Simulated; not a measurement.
The numbers below are computed, except where a source is named.
Problem. No V, configuration [Rn] 5f12. Level of theory: Dirac Kohn-Sham, PBE, spin-unpolarised, spherical densities, point nucleus; open shells fill j = l - 1/2 first (a radial shooting solver on a logarithmic mesh with Libxc functionals).

Spin-orbit splittings of the eigenvalues, e(l+1/2) - e(l-1/2), with zeta = 2 splitting/(2l+1) and mean radii in bohr:

| shell | occ. | splitting (eV) | zeta (eV) | <r> j=l-1/2 | <r> j=l+1/2 |
|---|---|---|---|---|---|
| 2p | 6 | 6500 | 4333 | 0.03802 | 0.04974 |
| 3p | 6 | ? | ? | 0.1168 | 0.1377 |
| 3d | 10 | 289.9 | 116.0 | 0.1180 | 0.1240 |
| 4p | 6 | 421.3 | 280.9 | 0.2665 | 0.3060 |
| 4d | 10 | 73.68 | 29.47 | 0.2991 | 0.3103 |
| 4f | 14 | 20.71 | 5.917 | 0.2921 | 0.2974 |
| 5p | 6 | 111.1 | 74.08 | 0.5607 | 0.6429 |
| 5d | 10 | 16.35 | 6.539 | 0.6983 | 0.7256 |
| 5f | 12 | 2.584 | 0.7384 | 0.9641 | 0.9906 |
| 6p | 6 | 18.89 | 12.60 | 1.294 | 1.529 |
| 6d | 0 | 1.567 | 0.6267 | 2.021 | 2.107 |

Estimate the 3p splitting.

Solution. 1538 eV (zeta = 1025 eV).

Run time: the run behind this took 0.19 s on one thread (processor not recorded).
